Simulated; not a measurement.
Species: Ca4.25+. Configuration: [Ne] 3s2 3p(up 2, down 1.75) (fractional occupations, a model configuration).

Method: non-relativistic Kohn-Sham, PBE, spin-polarised, spherical densities, point nucleus; computed with a radial shooting solver on a logarithmic mesh with Libxc functionals.

Energy parts (eV):
| part | energy |
|---|---|
| total | -18273.987 |
| kinetic | 18258.401 |
| electron-nucleus | -42317.064 |
| Hartree | 6710.205 |
| exchange-correlation | -925.530 |

Orbitals (lengths in bohr, moments of r in powers of bohr; <r^-3> diverges for s and p1/2; r(90%) holds 90 % of the orbital's charge):
\begin{tabular}{lrrrrrr}
orbital & occ. & eigenvalue (eV) & <r> & <1/r> & r(90%) & <r^-3> \\ \hline
1s up & 1 & -3993.994 & 0.07737 & 19.54 & 0.138 & - \\
1s down & 1 & -3993.909 & 0.07737 & 19.54 & 0.138 & - \\
2s up & 1 & -474.0604 & 0.3660 & 4.015 & 0.569 & - \\
2s down & 1 & -473.9891 & 0.3660 & 4.015 & 0.569 & - \\
2p up & 3 & -398.2014 & 0.3276 & 3.944 & 0.540 & 184.1 \\
2p down & 3 & -398.0971 & 0.3276 & 3.944 & 0.540 & 184.1 \\
3s up & 1 & -101.8751 & 1.095 & 1.278 & 1.62 & - \\
3s down & 1 & -101.4518 & 1.095 & 1.277 & 1.62 & - \\
3p up & 2 & -82.1491 & 1.151 & 1.183 & 1.74 & 23.59 \\
3p down & 1.75 & -81.7425 & 1.152 & 1.182 & 1.74 & 23.56 \\
\end{tabular}

The highest occupied level is 3p down at -81.742 eV. Summed over all electrons, <r^2> = 9.632 bohr^2, which gives a Langevin (diamagnetic) susceptibility term of -7.63 x 10^-6 cm^3/mol.

Timing: the calculation behind this took 0.08 s (wall time) on one thread (processor not recorded).
